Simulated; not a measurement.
BrH6NSi2 (`N[SiH]([SiH3])Br`). The species carries charge 0 and has multiplicity 1.

```xyz
10

N    -0.656    0.818    1.462
Si    0.594    0.072    0.572
Si   -0.109   -0.316   -1.621
Br    1.234   -1.943    1.361
H    -1.593    0.449    1.427
H    -0.459    1.217    2.367
H     1.797    0.928    0.699
H     0.930   -1.084   -2.354
H    -1.368   -1.108   -1.581
H    -0.369    0.966   -2.330
```

(1) List the harmonic frequencies (cm⁻¹, unscaled) at PBE0-D4/def2-TZVP. (An estimate is asked.)

(2) Is this a minimum?

(3) Give the ideal-gas thermochemistry at 298.15 K and 1 bar (rigid rotor, harmonic oscillator; point group C1, symmetry number 1).

(4) Rotational constants (cm⁻¹)?

## Answers

(1) The program gave: 82, 108, 166, 205, 273, 360, 432, 470, 500, 524, 705, 786, 859, 882, 923, 934, 937, 1585, 2214, 2224, 2236, 2241, 3593, 3687.

(2) Yes, all 24 modes are real.

(3) Zero-point energy 161.0 kJ/mol; H(298) − E = 183.8 kJ/mol; entropy 368.2 J/(mol·K), of which translation 171.8, rotation 119.1, vibration 77.3; G(298) − E = 74.0 kJ/mol. Modes under 100 cm⁻¹ are hindered rotations or soft bends, so the harmonic entropy is rough.

(4) 0.1173, 0.04794, 0.03648.

Wall times of runs on this molecule (10 atoms): PBE0-D4/def2-TZVP relaxation, 24 s; PBE0-D4/def2-TZVP vibrational analysis, 2.1 min. They ran on 4 threads of Intel Xeon at 2.8 GHz. The hosts were shared, so the times are rough. The program was a development build.
